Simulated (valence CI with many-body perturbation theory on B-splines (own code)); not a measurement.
# Energy levels of Fl C

Method: valence CI with perturbative core correlation (CI+MBPT): five valence electrons over a frozen Dirac-Fock core [Ne], a basis of 11 s, 11 p, 10 d, 8 f, 5 g, 2 h functions for each j, with the one-electron correlation potential Σ1, the two-electron term Σ2, the three-electron term Σ3, Breit, model QED; selected CI, second order for the rest, scaled by the run's own slope (own B-spline code, finite nucleus).

The last digits are not significant, and no measured levels were compared; by estimate large intervals hold to a few tenths of a per cent, small ones and those within an open d or f shell to about a per cent. Among the levels kept, up to 4000 cm⁻¹ of a level comes from second order outside the variational space, and about a tenth of that is noise between levels of different J, which matters for small intervals. The start configuration was taken from a lighter ion of the sequence.

Levels 91 to 135 of 194, with energies above the lowest level, (3s^2 3p1/2^2 3p3/2) J=3/2. "Leading %" is the weight of the configuration and term that name the level; weights of strongly mixed levels are sums over their largest components and can fall short. In the jj column 3d3/2^4 stands for four electrons in 3d with j = 3/2. Lifetimes count E1, E2, E3, M1 and M2 decay at the calculated energies, and are blank where another channel may lead or the interval is too uncertain; long ones can be off by a factor of two.

| No. | Configuration | Term | J | E (× 10³ cm⁻¹) | Leading % | Second component | Lifetime | Leading jj |
| --- | --- | --- | --- | --- | --- | --- | --- | --- |
| 91 | 3s 3p3 3d | 2F° | 7/2 | 59397 | 29 | 15 % 3s 3p3 3d 4F° | 6.42 fs | 3s 3p1/2 3p3/2^2 3d3/2 (84 %) |
| 92 | 3s 3p3 3d | 4D° | 1/2 | 59433 | 47 | 13 % 3s2 3p 3d2 4D° | 6.74 fs | 3s 3p1/2 3p3/2^2 3d3/2 (80 %) |
| 93 | 3s 3p3 3d | 4D° | 5/2 | 59451 | 22 | 15 % 3s 3p3 3d 4P° | 5.09 fs | 3s 3p1/2 3p3/2^2 3d3/2 (95 %) |
| 94 | 3s 3p3 3d | 4F° | 3/2 | 59576 | 35 | 16 % 3s 3p3 3d 2D° | 3.82 fs | 3s 3p1/2 3p3/2^2 3d3/2 (93 %) |
| 95 | 3s 3p3 3d | 2G° | 7/2 | 59610 | 52 | 15 % 3s 3p3 3d 4D° | 3.38 fs | 3s 3p1/2 3p3/2^2 3d3/2 (98 %) |
| 96 | 3s 3p3 3d | 2F° | 5/2 | 59629 | 31 | 13 % 3s 3p3 3d 4G° | 3.37 fs | 3s 3p1/2 3p3/2^2 3d3/2 (99 %) |
| 97 | 3s 3p3 3d | 4P° | 3/2 | 59648 | 30 | 16 % 3s 3p3 3d 4S° | 2.98 fs | 3s 3p1/2 3p3/2^2 3d3/2 (86 %) |
| 98 | 3s 3p3 3d | 2F° | 5/2 | 59658 | 31 | 22 % 3s 3p3 3d 2D° | 4.24 fs | 3s 3p1/2 3p3/2^2 3d3/2 (94 %) |
| 99 | 3s 3p3 3d | 2D° | 5/2 | 59901 | 13 | 11 % 3s 3p3 3d 4D° | 3.14 fs | 3s 3p1/2 3p3/2^2 3d3/2 (68 %) |
| 100 | 3s 3p3 3d | 2P° | 3/2 | 59967 | 15 | 11 % 3s 3p3 3d 4D° | 3.65 fs | 3s 3p1/2 3p3/2^2 3d3/2 (73 %) |
| 101 | 3s 3p3 3d | 4D° | 1/2 | 60011 | 52 | 34 % 3s 3p3 3d 2P° | 2.89 fs | 3s 3p1/2 3p3/2^2 3d3/2 (92 %) |
| 102 | 3p5 | 2P° | 3/2 | 60043 | 19 | 12 % 3s2 3p 3d2 4D° | 2.19 fs | 3s 3p1/2 3p3/2^2 3d3/2 (41 %) |
| 103 | 3s 3p3 3d | 2P° | 1/2 | 60086 | 31 | 18 % 3s 3p3 3d 2S° | 1.97 fs | 3s 3p1/2 3p3/2^2 3d3/2 (85 %) |
| 104 | 3s2 3p 3d2 | 2G° | 7/2 | 60381 | 30 | 23 % 3s2 3p 3d2 2F° | 2.30 fs | 3s^2 3p3/2 3d3/2^2 (83 %) |
| 105 | 3s2 3p 3d2 | 4F° | 5/2 | 60554 | 17 | 13 % 3s 3p3 3d 2F° | 1.64 fs | 3s^2 3p3/2 3d3/2^2 (57 %) |
| 106 | 3s2 3p 3d2 | 4D° | 1/2 | 60593 | 39 | 15 % 3s2 3p 3d2 2P° | 1.65 fs | 3s^2 3p3/2 3d3/2^2 (57 %) |
| 107 | 3s2 3p 3d2 | 4D° | 3/2 | 60659 | 13 | 13 % 3s2 3p 3d2 4F° | 1.67 fs | 3s^2 3p3/2 3d3/2^2 (56 %) |
| 108 | 3s2 3p2 4p | 2P° | 3/2 | 60859 | 36 | 19 % 3s2 3p2 4p 4D° | 8.45 fs | 3s^2 3p1/2^2 4p3/2 (99 %) |
| 109 | 3s2 3p 3d2 | 2P° | 3/2 | 60888 | 22 | 13 % 3s 3p3 3d 2D° | 1.46 fs | 3s^2 3p3/2 3d3/2^2 (59 %) |
| 110 | 3s2 3p2 3d | 2F | 7/2 | 61167 | 50 | 39 % 3s2 3p2 3d 4D | 1.32 ps | 3s^2 3p3/2^2 3d5/2 (99 %) |
| 111 | 3s2 3p2 3d | 4F | 9/2 | 61179 | 65 | 34 % 3s2 3p2 3d 2G | 1.40 ps | 3s^2 3p3/2^2 3d5/2 (99 %) |
| 112 | 3s2 3p2 3d | 2P | 1/2 | 61349 | 64 | 21 % 3s2 3p2 3d 2S | 362 fs | 3s^2 3p3/2^2 3d5/2 (99 %) |
| 113 | 3s2 3p2 3d | 2D | 5/2 | 61609 | 72 | 18 % 3s2 3p2 3d 4D | 1.48 ps | 3s^2 3p3/2^2 3d5/2 (99 %) |
| 114 | 3s2 3p2 3d | 2P | 3/2 | 61729 | 46 | 24 % 3s2 3p2 3d 2D | 131 fs | 3s^2 3p3/2^2 3d5/2 (99 %) |
| 115 | 3s2 3p2 3d | 2D | 5/2 | 61791 | 51 | 24 % 3s2 3p2 3d 4P | 109 fs | 3s^2 3p3/2^2 3d5/2 (98 %) |
| 116 | 3s 3p2 3d2 | 6F | 3/2 | 61847 | 16 | 12 % 3s 3p2 3d2 6G | 54.0 fs | 3s 3p1/2 3p3/2 3d3/2^2 (75 %) |
| 117 | 3s 3p2 3d2 | 6F | 1/2 | 61985 | 47 | 29 % 3s 3p2 3d2 4D | 27.0 fs | 3s 3p1/2 3p3/2 3d3/2^2 (93 %) |
| 118 | 3s 3p2 3d2 | 6G | 5/2 | 62028 | 22 | 12 % 3s 3p2 3d2 4F | 32.7 fs | 3s 3p1/2 3p3/2 3d3/2^2 (89 %) |
| 119 | 3s2 3p2 4d | 2D | 3/2 | 62196 | 44 | 31 % 3s2 3p2 4d 4F | 5.52 fs | 3s^2 3p1/2^2 4d3/2 (100 %) |
| 120 | 3s 3p2 3d2 | 4G | 7/2 | 62203 | 23 | 18 % 3s 3p2 3d2 6G | 12.6 fs | 3s 3p1/2 3p3/2 3d3/2^2 (98 %) |
| 121 | 3p4 3d | 4D | 3/2 | 62325 | 15 | 10 % 3p4 3d 4P | 7.80 fs | 3s 3p1/2 3p3/2 3d3/2^2 (53 %) |
| 122 | 3p4 3d | 2F | 7/2 | 62363 | 23 | 20 % 3p4 3d 2G | 6.92 fs | 3p1/2^2 3p3/2^2 3d3/2 (67 %) |
| 123 | 3s 3p2 3d2 | 2G | 9/2 | 62385 | 27 | 20 % 3s 3p2 3d2 2H | 21.8 fs | 3s 3p1/2 3p3/2 3d3/2^2 (99 %) |
| 124 | 3p4 3d | 4P | 1/2 | 62405 | 36 | 14 % 3p4 3d 2P | 8.13 fs | 3p1/2^2 3p3/2^2 3d3/2 (66 %) |
| 125 | 3p4 3d | 4D | 5/2 | 62477 | 22 | 18 % 3p4 3d 2F | 4.59 fs | 3p1/2^2 3p3/2^2 3d3/2 (70 %) |
| 126 | 3p4 3d | 2D | 3/2 | 62576 | 24 | 14 % 3s 3p2 3d2 4F | 7.69 fs | 3s 3p1/2 3p3/2 3d3/2^2 (58 %) |
| 127 | 3s 3p2 3d2 | 4G | 5/2 | 62763 | 31 | 21 % 3s 3p2 3d2 2F | 3.31 fs | 3s 3p1/2 3p3/2 3d3/2^2 (95 %) |
| 128 | 3s 3p2 3d2 | 4P | 3/2 | 62773 | 13 | 11 % 3s 3p2 3d2 4F | 4.14 fs | 3s 3p1/2 3p3/2 3d3/2^2 (82 %) |
| 129 | 3s 3p2 3d2 | 2G | 7/2 | 62827 | 27 | 23 % 3s 3p2 3d2 4H | 3.44 fs | 3s 3p1/2 3p3/2 3d3/2^2 (93 %) |
| 130 | 3p4 3d | 2D | 3/2 | 62896 | 19 | 13 % 3s 3p2 3d2 4P | 3.68 fs | 3s 3p1/2 3p3/2 3d3/2^2 (59 %) |
| 131 | 3s 3p2 3d2 | 4D | 5/2 | 62919 | 18 | 11 % 3s 3p2 3d2 6D | 3.66 fs | 3s 3p1/2 3p3/2 3d3/2^2 (99 %) |
| 132 | 3s 3p2 3d2 | 4D | 3/2 | 62952 | 23 | 14 % 3s 3p2 3d2 6D | 2.92 fs | 3s 3p1/2 3p3/2 3d3/2^2 (92 %) |
| 133 | 3s 3p2 3d2 | 2D | 5/2 | 63031 | 27 | 10 % 3s 3p2 3d2 4D | 4.81 fs | 3s 3p1/2 3p3/2 3d3/2^2 (97 %) |
| 134 | 3s 3p2 3d2 | 4P | 1/2 | 63066 | 21 | 19 % 3s 3p2 3d2 6D | 2.19 fs | 3s 3p1/2 3p3/2 3d3/2^2 (83 %) |
| 135 | 3s 3p2 3d2 | 4D | 7/2 | 63075 | 11 | 10 % 3s 3p2 3d2 4F | 2.22 fs | 3s 3p1/2 3p3/2 3d3/2^2 (76 %) |

Where two levels of one J and parity lie close, their mixing, g and order are uncertain.

Timing: a run of the calculation behind this needed 2.8 min of wall time on one thread of Arm Neoverse V1. The host was shared with other jobs, which can slow a run.
